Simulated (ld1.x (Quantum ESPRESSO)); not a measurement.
# Pseudopotential generation for rubidium (Rb): ultrasoft, LDA (PZ), scalar-relativistic.

- Element: Rb
- Generator: ld1.x (Quantum ESPRESSO) 7.5
- Type: ultrasoft
- Functional: LDA (PZ)
- Relativity: scalar-relativistic
- Frozen core: [Ar] 3d10
- Valence charge: 9
- Reference configuration: 4s2 4p6 4d1 5s0 5p0
- Partial waves: 4s (bound): rcut 1.90, rcutus 2.05 bohr; 5s (bound, empty): rcut 1.90, rcutus 2.05 bohr; 4p (bound): rcut 2.45, rcutus 2.75 bohr; 5p (bound, empty): rcut 2.45, rcutus 2.75 bohr; 4d (bound): rcut 4.40, rcutus 4.65 bohr; 4d channel at 2.5 Ry: rcut 4.40, rcutus 4.65 bohr
- Local potential: all-electron potential smoothed inside 4.60 bohr (lloc = -1)
- Core correction: none
- Augmentation charge: PSQ, inside the norm-conserving radii

(1) Estimate the cutoffs (Ry, on a coarse ladder) from which the occupation-weighted sum of valence levels, in a spherical-Bessel basis at the reference potential, stays within 10 and 1 mRy of its value at 400 Ry.

(2) What does a ghost test show?

(3) Is the overlap operator S = 1 + Σ q|β⟩⟨β| positive definite (Bessel basis up to 400 Ry)?

Results:

(1) 12 Ry and 18 Ry.

(2) No extra level below or beside the all-electron valence levels (s, p, d, f tested).

(3) Yes: its lowest eigenvalue is 0.18 (p channel).

Test run stopped at test 1 of 9 (negative rho).

Timing: the run behind this took 2.1 s (wall time) on one thread (processor not recorded).
